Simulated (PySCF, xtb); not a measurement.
hexafluoroisopropanol (C3H2F6O), SMILES OC(C(F)(F)F)C(F)(F)F.

GFN2-xTB (xtb) at its own geometry gives an orbital gap of 11.62 eV and a dipole moment of 3.40 D.

Coordinates come from a B3LYP-D3(BJ)/def2-SVP optimisation. One conformer was computed; it need not be the lowest.

Question: What does M06-2X/def2-SVP (PySCF) give? (Estimate from the structure and the level; the computed values follow.)

Answer: gap 12.82 eV (levels -11.03 and 1.79 eV), dipole 2.54 D.
